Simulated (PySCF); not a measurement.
# Spinor energies of Cf⁶²⁺ (californium, charge +62)

Start: [Kr]. Calculated with PySCF 2.14 in an even-tempered Gaussian basis (18 s from 4.9 bohr⁻², ratio 2.6; 16 p from 6.3 bohr⁻², ratio 2.6; 11 d from 6.3 bohr⁻², ratio 2.6; 5 f from 6.5 bohr⁻², ratio 2.8): generalised Hartree-Fock with the X2C-1e Hamiltonian and a Gaussian nucleus; spin-orbit coupling (SO) screened by Boettger's factors.

```csv
spinor shell,electrons,"ε, screened SO (eV)",weight of nominal j (screened SO),"rms radius, screened SO (bohr)"
1s1/2,2,-139484.5,1.000,0.0138
2s1/2,2,-29915.8,1.000,0.0560
2p1/2,2,-29023.6,1.000,0.0466
2p3/2,4,-23751.5,1.000,0.0569
3s1/2,2,-10405.2,1.000,0.142
3p1/2,2,-10010.5,1.000,0.134
3p3/2,4,-8717.0,1.000,0.153
3d3/2,4,-8126.5,1.000,0.132
4s1/2,2,-4948.8,1.000,0.286
4p1/2,2,-4762.9,1.000,0.280
4p3/2,4,-4328.6,1.000,0.307
```

(1) Where does 3d5/2 lie, and what is the 3d spin-orbit splitting (screened SO)?

```
   quantity   screened SO
E (hartree)  -29828.78530
        M_J             0
       ⟨J²⟩         0.000
       ⟨L²⟩         0.292
       ⟨S²⟩         0.292
```

Breit and QED terms are absent; they matter most for the inner s and p1/2 levels.

Densities and radii are taken from the X2C orbitals without a picture-change correction, which distorts them close to the nucleus.

Answers

(1) At -7871.3 eV, 255.26 eV above 3d3/2.

The PySCF run behind this needed 18 s of wall time on one thread of Arm Neoverse V2. The host was shared with other jobs. Work shared with other runs, such as the integrals, isn't counted.
